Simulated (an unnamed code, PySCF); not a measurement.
Molecule: hydrogen fluoride with 1 H2O, H$_{3}$OF, charge 0, multiplicity 1. SMILES: F.O
Geometry: optimised at B3LYP-D3(BJ)/def2-TZVP (unnamed code).

B3LYP/STO-3G beside other levels, property by property. Conventions: six Cartesian d functions in 6-31G* and its kin unless marked 5d; non-relativistic; UHF or UKS for open shells; frozen cores in correlated levels; dispersion terms only where a functional's name holds one; atomisation electronic, to ground-state atoms; each state is the SCF solution reached for its charge and spin; no spin-orbit coupling. CBS(X,Y): correlation extrapolated as X^-3; Hartree-Fock from the larger set. The bracket is a focal-point correction in the basis named. First-principles rows: single points at B3LYP-D3(BJ) geometries (unnamed code), with unscaled harmonic terms from B3LYP/6-31G* (unnamed code) at its own minima, enthalpies of formation by atomisation with measured atoms. Levels can end on unlike triplets.

Coupled cluster (unnamed code) is a level with limits of its own, used here on species with T1 under 0.025 (0.045 for open shells) and stable references: (a) RI-MP2/CBS(aug-cc-pVTZ,aug-cc-pVQZ)+[CCSD(T)-MP2]/aug-cc-pVTZ; (b) CCSD(T)/CBS(def2-TZVPPD,def2-QZVPPD).

| property | B3LYP/STO-3G (unnamed code) | PBE/6-31G* (unnamed code) | M06-2X/6-31G* (5d) (PySCF) | wB97M-V/def2-TZVPD (unnamed code) | to compare with |
|---|---|---|---|---|---|
| atomisation energy (kcal/mol) | 345.9 | 364.9 | 358.1 | 378.3 | 383.6 coupled cluster (b) |
| vertical ionisation energy to the doublet (eV) | 8.56 | 11.95 | 13.30 | 13.53 | 13.94 coupled cluster (a) |
| enthalpy of formation at 298 K (kcal/mol) | -93.6 | -112.6 | -105.8 | -126.0 | -131.3 coupled cluster (b) |
| vertical triplet-singlet gap, E(triplet) - E(singlet) (eV) | 10.45 | 7.87 | 8.59 | 7.95 | 8.04 coupled cluster (a) |

As the rows show:
- atomisation energy: B3LYP/STO-3G lies 37.7 kcal/mol below coupled cluster.
- vertical ionisation energy to the doublet: B3LYP/STO-3G lies 5.38 eV below coupled cluster.
- enthalpy of formation at 298 K: B3LYP/STO-3G lies 37.7 kcal/mol above coupled cluster.
- vertical triplet-singlet gap, E(triplet) - E(singlet): B3LYP/STO-3G lies 2.41 eV above coupled cluster.

The properties are those with a value to compare with, at most eight drawn at random. No case is left out for the size of its miss. Left out are saddle points of the reference geometry, anions that the best level run finds unbound, excited spin states, species near biochemistry, 298 K rows of species without real B3LYP wavenumbers, cases with under five habitual levels, runs that failed or that the program found above a lower state of the same kind, table entries that another table contradicts, and a share of species set aside by lot.
